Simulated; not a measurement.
Species: Li2+. Configuration: 1s1.

Calculated with a radial shooting solver on a logarithmic mesh with Libxc functionals: non-relativistic Kohn-Sham, exchange-only PBE, spin-polarised, spherical densities, point nucleus; open shells are filled with parallel spins first.

Energy parts (eV):
part                energy
total             -121.938
kinetic            121.938
electron-nucleus  -244.366
Hartree             25.333
exchange           -24.842

Orbitals (lengths in bohr, moments of r in powers of bohr):
orbital	occ.	eigenvalue (eV)	<r^2>	<r>	<r^4>
1s up	1	-103.4106	0.3426	0.5051	0.3009

The highest occupied level is 1s up at -103.41 eV. Virial ratio -V/T = 2.00000. The electron density at the nucleus is 8.722 e/bohr^3. The spin density at the nucleus is 8.722 e/bohr^3 (1s 8.722), a Fermi contact field of 457 T. Summed over all electrons, <r^2> = 0.3426 bohr^2, which gives a Langevin (diamagnetic) susceptibility term of -0.271 x 10^-6 cm^3/mol. Spin moment in Bohr magnetons: 1.

The calculation behind this took 0.09 s on one thread (processor not recorded).
